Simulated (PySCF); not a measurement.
Molecule: DMI[e], C5H10N2O.

Geometry (Å), atoms numbered from 1 in this order:
```xyz
18

C    -2.4045   -0.5744    0.3248
N    -1.1023   -0.1337   -0.0710
C    -0.8257    1.2273   -0.4500
C     0.6875    1.1971   -0.6811
N     1.0977    0.0871    0.1387
C     2.4499   -0.3770    0.1902
C     0.0378   -0.7607    0.3912
O     0.0969   -1.8504    0.9190
H    -3.1023   -0.5781   -0.5283
H    -2.8347    0.0624    1.1215
H    -2.3067   -1.5984    0.7101
H    -1.3823    1.5271   -1.3522
H    -1.0956    1.9335    0.3617
H     1.1767    2.1371   -0.3800
H     0.9291    1.0196   -1.7491
H     2.8597   -0.5784   -0.8181
H     3.1050    0.3558    0.6889
H     2.4592   -1.3131    0.7648
```

Geometry PBE0-D3(BJ)/def2-SVP throughout; GIAO in PySCF 2.14, gas phase, one conformer, non-relativistic; equivalent atoms averaged; basis pcSseg-1.

(1) How do the shifts δ (against TMS, NH3, H2O at the same level) depend on the functional? (ppm; last column core-seconds on shared hosts with different chips, so compare them loosely)

(2) Which nucleus moves most, in ppm?

## Answers

(1) 
| functional | kind | C7 | C3/C4 | C1/C6 | N2/N5 | O8 | H12/H13/H14/H15 | H9/H10/H11/H16/H17/H18 | core-s |
| --- | --- | --- | --- | --- | --- | --- | --- | --- | --- |
| BLYP | GGA | 157.4 | 48.9 | 32.1 | 103.3 | 284.6 | 3.04 | 2.74 | 27 |
| B97-D | GGA | 152.9 | 47.6 | 31.9 | 95.6 | 267.9 | 3.03 | 2.75 | 37 |
| B3LYP | global hybrid | 161.9 | 47.4 | 31.3 | 96.8 | 285.5 | 2.97 | 2.73 | 29 |
| PBE0 | global hybrid | 160.9 | 46.2 | 30.9 | 92.0 | 280.4 | 2.96 | 2.72 | 33 |
| mPW1PW91 | global hybrid | 161.3 | 46.2 | 31.0 | 91.6 | 280.1 | 2.95 | 2.71 | 19 |
| WP04 | global hybrid | 162.4 | 48.3 | 32.9 | 92.3 | 273.9 | 2.87 | 2.68 | 23 |
| B97-2 | global hybrid | 158.0 | 46.1 | 31.1 | 90.1 | 272.3 | 2.95 | 2.72 | 22 |
| LC-wPBE | range-separated hybrid | 168.2 | 44.6 | 30.0 | 84.7 | 282.4 | 2.88 | 2.66 | 46 |

(2) N2/N5 (amide-type nitrogen): from 84.7 ppm with LC-wPBE to 103.3 ppm with BLYP. The smallest spread is 0.08 ppm, at H9/H10/H11/H16/H17/H18. Proton shifts span only some 12 ppm, so a few tenths of a ppm matter as much there as several ppm in carbon.
